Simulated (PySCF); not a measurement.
Someone meant to run CCSD/6-31G** in PySCF on Cl, charge +1, triplet.

The PySCF input:
```python
from pyscf import gto, scf, cc

mol = gto.Mole()
mol.atom = '''
    Cl    0.00000000    0.00000000    0.00000000
'''
mol.basis = '6-31g**'
mol.charge = 1
mol.spin = 2
mol.verbose = 5
mol.build()

mf = scf.UHF(mol)
mf.max_cycle = 2
mf.kernel()

mycc = cc.CCSD(mf)
mycc.kernel()
print('E(CCSD) = %.10f' % mycc.e_tot)
mf.analyze()
```

The end of the log (population analysis only):

```
spin_pop of  0 Cl 4s        0.00007
spin_pop of  0 Cl 2px       0.00000
spin_pop of  0 Cl 2py       0.00000
spin_pop of  0 Cl 2pz       0.00000
spin_pop of  0 Cl 3px       0.06450
spin_pop of  0 Cl 3py       0.93503
spin_pop of  0 Cl 3pz       0.97889
spin_pop of  0 Cl 4px       0.00208
spin_pop of  0 Cl 4py       0.00956
spin_pop of  0 Cl 4pz       0.00994
spin_pop of  0 Cl 3dxy     -0.00003
spin_pop of  0 Cl 3dyz     -0.00000
spin_pop of  0 Cl 3dz^2    -0.00004
spin_pop of  0 Cl 3dxz     -0.00001
spin_pop of  0 Cl 3dx2-y2   -0.00011
 ** Mulliken Spin Density (per atom)  **
spin density of  0 Cl =      2.00000
 ** Mulliken pop alpha/beta on meta-lowdin orthogonal AOs **
 ** Mulliken pop       alpha | beta **
pop of  0 Cl 1s        1.00000 | 1.00000
pop of  0 Cl 2s        0.99999 | 0.99999
pop of  0 Cl 3s        0.99725 | 0.99714
pop of  0 Cl 4s        0.00229 | 0.00222
pop of  0 Cl 2px       1.00000 | 1.00000
pop of  0 Cl 2py       1.00000 | 1.00000
pop of  0 Cl 2pz       1.00000 | 1.00000
pop of  0 Cl 3px       0.99168 | 0.92718
pop of  0 Cl 3py       0.99007 | 0.05504
pop of  0 Cl 3pz       0.98999 | 0.01110
pop of  0 Cl 4px       0.00832 | 0.00625
pop of  0 Cl 4py       0.00993 | 0.00037
pop of  0 Cl 4pz       0.01001 | 0.00007
pop of  0 Cl 3dxy      0.00007 | 0.00010
pop of  0 Cl 3dyz      0.00000 | 0.00000
pop of  0 Cl 3dz^2     0.00011 | 0.00015
pop of  0 Cl 3dxz      0.00001 | 0.00002
pop of  0 Cl 3dx2-y2    0.00027 | 0.00038
In total             9.00000 | 7.00000
 ** Mulliken atomic charges   ( Nelec_alpha | Nelec_beta ) **
charge of  0Cl =      1.00000  (     9.00000      7.00000 )

WARN: System has nonzero charge 1; the dipole moment is origin-dependent.
Location of origin: [0. 0. 0.]

Dipole moment(X, Y, Z, Debye): -0.00000, -0.00000, -0.00000
```

What went wrong, and how is it mended?

The correlated step ran on an unconverged SCF. `mf.max_cycle = 2` stops the SCF after two cycles, before it converges, and CCSD runs on those orbitals all the same; the population analysis gives no sign of it. Mend: converge the SCF first.
```diff
 mf = scf.UHF(mol)
-mf.max_cycle = 2
 mf.kernel()
```
In the mended run the SCF converges in 8 cycles to -459.01354 Eh, and the CCSD total energy is -459.12118 Eh (-459.12114 Eh on the unconverged reference).
